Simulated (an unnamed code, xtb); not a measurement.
# Relative energy of two isomers of CH2F2Ga

We compare a, `F[CH2][Ga][F]`, a doublet, with b, `[CH2][Ga]([F])[F]`, a doublet. Both are isolated molecules in the gas phase, relaxed with B3LYP-D3(BJ)/def2-SVP; the shapes shown needn't be the lowest conformers.

a (Å):

```xyz
6

C     0.7939   -0.6361    0.0053
F    -0.4041   -0.9114    0.5948
F     2.5243    1.4943   -1.4759
Ga    0.9060    1.3248   -0.7486
H     1.6207   -0.7186    0.7323
H     0.9677   -1.2946   -0.8637
```

b (Å):

| atom | x (Å) | y (Å) | z (Å) |
| --- | --- | --- | --- |
| C | 1.1450 | -1.0866 | -1.0606 |
| F | 1.5139 | -2.2137 | 1.9483 |
| F | -1.0409 | -2.7393 | 0.6571 |
| Ga | 0.5425 | -2.0076 | 0.5064 |
| H | 0.5097 | -0.9770 | -1.9449 |
| H | 2.1429 | -0.6411 | -1.1194 |

Task: Estimate E(b) − E(a) at the level CCSD(T)/def2-SVP + ΔMP2/def2-TZVPP.

Result: Calculated at CCSD(T)/def2-SVP + ΔMP2/def2-TZVPP: E(b) − E(a) = −27.4 kcal/mol, so structure b lies lower.

How the difference moves with the method:

```tsv
level	geometry	E(b) − E(a) (kcal/mol)	departure from the last row (kcal/mol)	job, with rough time for the two
B3LYP-D3(BJ)/def2-SVP	B3LYP-D3(BJ)/def2-SVP	−18.8	+8.6	optimisation, 5.8 min
HF/def2-SVP	B3LYP-D3(BJ)/def2-SVP	−33.6	−6.2	part of the CCSD(T) run
MP2/def2-SVP	B3LYP-D3(BJ)/def2-SVP	−30.9	−3.5	part of the CCSD(T) run
CCSD(T)/def2-SVP	B3LYP-D3(BJ)/def2-SVP	−28.4	−1.0	single point
CCSD(T)/def2-SVP + ΔMP2/def2-TZVPP	B3LYP-D3(BJ)/def2-SVP	−27.4		single point, 2.6 min
```

As drawn, b has 1 F–Ga in place of 1 C–F.

The levels shown agree on the order. The largest departure from CCSD(T)/def2-SVP + ΔMP2/def2-TZVPP is that of B3LYP-D3(BJ)/def2-SVP, 8.6 kcal/mol. Levels run at GFN2-xTB geometries aren't shown. The last row adds to CCSD(T) the change of the MP2 difference between the two basis sets, here +1.0 kcal/mol.

With harmonic frequencies from B3LYP-D3(BJ)/def2-SVP (ideal gas, rigid rotor, one conformer each, 298.15 K, 1 atm): on the last row, ΔE + ΔZPE = −29.3 kcal/mol. A mode under 50 cm⁻¹ makes harmonic enthalpies and free energies unreliable, so none is given.

Open shells are spin-unrestricted. The correlated steps freeze 12 core orbitals; the filled d shell of Ga is correlated, in a basis made for valence electrons. Codes used: unnamed code; the last row on 1 thread of AMD EPYC (Zen 3) on a shared host.

Run times: 14 timed runs behind this (inputs of 6 atoms), on one thread of AMD EPYC (Zen 3). The machines were shared, so the times are rough. The unnamed code was a development build.
